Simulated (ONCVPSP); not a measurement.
# boron: ONCV pseudisation with PW91, scalar-relativistic reference atom.

ONCVPSP 4.0.1 was run on this input:

```
# ATOM AND REFERENCE CONFIGURATION
# atsym  z   nc   nv     iexc    psfile
  B 5.00    1    1  -109134      upf
#
#   n    l    f
    1    0    2.00
    2    0    2.00
#
# PSEUDOPOTENTIAL AND OPTIMIZATION
# lmax
    1
#
#   l,   rc,      ep,       ncon, nbas, qcut
    0    0.95    0.00    4    8    6.10
    1    0.80    0.02    4    8    9.00
#
# LOCAL POTENTIAL
# lloc, lpopt,  rc(5),   dvloc0
    4    5    0.55    0.00
#
# VANDERBILT-KLEINMAN-BYLANDER PROJECTORs
# l, nproj, debl
    0    1    0.70
    1    2    2.60
#
# MODEL CORE CHARGE
# icmod, fcfact, rcfact
    2    0.50    0.90
#
# LOG DERIVATIVE ANALYSIS
# epsh1, epsh2, depsh
   -2.00    5.00    0.02
#
# OUTPUT GRID
# rlmax, drl
    6.00    0.01
#
# TEST CONFIGURATIONS
# ncnf
    4
# nvcnf
#   n    l    f
    2
    2    0    2.00
    2    1    1.00
#
    1
    2    0    1.00
#
    2
    2    0    2.00
    2    1    0.50
#
    2
    2    0    0.00
    2    1    3.00
#
```

Command:

```bash
oncvpsp.x < B.dat > B.out
```

Resulting log (shortened: citation, most of the input echo, consistency checks and plot data are left out):

```
ONCVPSP  (Optimized Norm-Conservinng Vanderbilt PSeudopotential)
scalar-relativistic version 4.0.1

#   n    l    f        energy (Ha)
    1    0    2.00    -7.1271527E+00
    2    0    2.00    -7.1871163E-01

Reference configufation results
  iterations    24
  all-electron total energy (Ha)   -2.43237377D+01

Begin loop to  construct optimized pseudo wave functions
and semi-local pseudopoentials for all angular momenta

Calculating optimized projector #   1

 for l=   0

    Fraction of norm inside rc  0.099880
    Optimizing pswf for qcut=   6.08 a_B^-1,  ecut=  18.50 Ha
    Residual kinetic energy error=  2.35D+00 Ha
 ERROR pspot:  first pseudo wave function has node,          program will stop
 ERROR pspot: try changing psp parameters for this l
```

The run stopped because the optimised pseudo-wave of the first projector has a node, so the radial equation cannot be inverted for a potential.

The run took about 0.21 s on one core of a shared server CPU.
